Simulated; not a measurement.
`C[O][Mg][S]C` → `[CH2]` (triplet) + `C[O][Mg][SH]`  (formal loss of a carbene)

Gas-phase electronic energies from the program, PBE0-D4/def2-TZVP geometries. CBS: MP2 limit from def2 TZ/QZ plus the TZ coupled-cluster correction, frozen cores. This one scheme is used for every species. Functionals use def2-TZVPP. HSE06 is defined as in plane-wave codes. Triplets are unrestricted, without spin–orbit coupling. For Mg outer-core shells are correlated without core-valence functions, which leaves a few kJ/mol of doubt a bond. Each species was taken in one conformer, which may not be the lowest.

Is it downhill or uphill in electronic energy at CCSD(T)/CBS, and by how much? (Estimate.)

The calculation gave: Uphill: ΔE = +402.7 kJ/mol.

What do these levels give: B97M-V, r2SCANh-D4, r2SCAN0-D4, HSE06-D4, BHLYP-D4, ωB97M-V, B2PLYP, r2SCAN0, CAM-B3LYP, SCS-MP2/def2-TZVPP, HF/def2-QZVPP, CCSD/CBS(def2)? (Estimate.)

The calculation gave: B97M-V 400.6, r2SCANh-D4 377.5, r2SCAN0-D4 374.8, HSE06-D4 401.6, BHLYP-D4 383.3, ωB97M-V 404.2, B2PLYP 393.9, r2SCAN0 373.2, CAM-B3LYP 393.4, SCS-MP2/def2-TZVPP 404.6, HF/def2-QZVPP 254.2, CCSD/CBS(def2) 390.7 kJ/mol.

Largest T1 diagnostic among the species: 0.011.

From r2SCAN to r2SCAN0 (25 % exact exchange), in def2-TZVPP and without D4, ΔE moves by −5.0 kJ/mol. The D4 term adds +8.8 kJ/mol with B3LYP and +4.6 kJ/mol with PBE0; it sums over pairs of atoms, weighted by their polarisabilities, and B3LYP, whose exchange is more repulsive, gets the larger term.

B3LYP here is the variant with VWN-RPA as its local correlation; programs differ in this.

Wall-clock times of runs on species here (3 to 11 atoms): PBE0-D4/def2-TZVPP single point (3 runs), 0.5 to 1.7 s each on 2 to 4 threads; r2SCANh-D4/def2-TZVPP single point (3 runs), 0.81 to 2.4 s each on 2 to 4 threads; CCSD(T)/def2-QZVPP single point, 5.5 s on 2 threads; PBE0-D4/def2-TZVP vibrational analysis (3 runs), 1.9 to 80 s each on 2 to 4 threads. They ran on AMD EPYC 7R13 or Intel Xeon 6975P-C (where recorded). Some hosts were shared, and the program was a development build.
